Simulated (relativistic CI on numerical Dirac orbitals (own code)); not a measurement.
Calculated at this level of theory: Dirac-Coulomb-Breit CI, separate exchange-only KLI orbitals for each configuration, model QED, unscaled Slater integrals (own radial code, finite nucleus).

CI space (outside the closed core [Ne]): 3s², 3s3p, 3p², 3s3d, 3d², 3p3d, 3p4s, 3s4s, 3d4s, 3s4p, 3s4d, 3s4f, 3s5s, 3s5p, 4s², 3s5d, 3s5f, 3s5g, 3s6s, 3s6p, 3s6d. Levels of other configurations are missing.

At this charge energies of transitions that change n are usually good to better than 1 %, and those within a shell (Δn = 0) to a few per cent.

Outline of the computed level scheme of Lr XCII. Lowest level of each configuration: 3s² ¹S0 at 0.00 eV; 3s3p ³P°0 at 245.36 eV; 3p² ³P0 at 579.21 eV; 3s3d ³D1 at 2489.34 eV; 3p3d ³F°2 at 2749.55 eV; 3d² ³F2 at 5001.10 eV; 3s4s ³S1 at 7453.42 eV; 3s4p ³P°0 at 7579.03 eV; 3p4s ³P°0 at 7741.27 eV.

Some strong electric-dipole decays among the lowest 43 levels: 3s4s ¹S0 → 3s3p ¹P°1 (3.1e+14 s⁻¹); 3p4s ³P°0 → 3p² ³P1 (3.0e+14 s⁻¹); 3s4s ³S1 → 3s3p ³P°2 (2.6e+14 s⁻¹); 3s4p ³P°1 → 3s² ¹S0 (2.3e+14 s⁻¹); 3p4s ³P°1 → 3p² ¹D2 (1.5e+14 s⁻¹); 3s4p ¹P°1 → 3s² ¹S0 (1.1e+14 s⁻¹); 3p² ¹S0 → 3s3p ¹P°1 (1.1e+14 s⁻¹); 3p4s ³P°1 → 3s3d ³D2 (9.5e+13 s⁻¹).

LS names give the leading component of a level, which can be under half, so a name can repeat, a term be missing and a line seem to break the LS rules.

Run time: the run behind this took 2.1 s of wall time on one thread (processor not recorded).
